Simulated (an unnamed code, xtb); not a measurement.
Relaxing a trial structure of CH2BF2O+

The starting geometry of this gas-phase singlet has its atoms placed at random.

```yaml
atoms:
  - { symbol: C, position_ang: [-0.6721, -0.5870, -1.7829] }
  - { symbol: B, position_ang: [-0.5013, -0.3922, 1.6905] }
  - { symbol: F, position_ang: [0.5984, 0.3436, 0.3618] }
  - { symbol: F, position_ang: [0.9039, 0.4184, -1.3173] }
  - { symbol: O, position_ang: [-1.0146, -0.3163, -0.0311] }
  - { symbol: H, position_ang: [-1.9256, 0.4538, -0.1236] }
  - { symbol: H, position_ang: [-0.0402, -1.6139, 1.1969] }
```

Task: One run relaxed it with r2SCAN-D4/def2-SVP. What is a likely outcome?

Result: It ends as a structure given below by its coordinates. Distances that change by over a tenth: B2–H7 (1.40 → 1.19 Å), O5–H6 (1.20 → 0.98 Å). Contacts that close: C1–F4 (1.93 → 1.23 Å), C1–O5 (1.81 → 1.58 Å), B2–F3 (1.88 → 1.28 Å), B2–O5 (1.80 → 1.48 Å).

The energy falls by 16.36 eV over 18 steps:

| step | E − E(last) (eV) |
| --- | --- |
| 1 | 16.356 |
| 3 | 5.573 |
| 5 | 1.164 |
| 7 | 0.359 |
| 9 | 0.174 |
| 10 | 0.112 |
| 12 | 0.008 |
| 14 | 0.002 |
| 16 | 0.000 |
| 18 | 0.000 |

Final geometry (Å):

```xyz
7

C    -0.6497    0.1643   -1.7153
B    -0.1281   -0.4561    1.0036
F     1.0956   -0.1018    0.8731
F     0.5441    0.4676   -1.6925
O    -0.9270   -0.3179   -0.2390
H    -1.8740   -0.5775   -0.1893
H    -0.7124   -0.8722    1.9538
```

From the same start GFN2-xTB reaches the same bonding as this run.

From so rough a start the end depends on the optimiser's path, so another program may land elsewhere. No frequencies were run, so the end isn't proven a minimum. Run with the unnamed code, 100 s on 1 thread of AMD EPYC (Zen 3), with other jobs on the host.
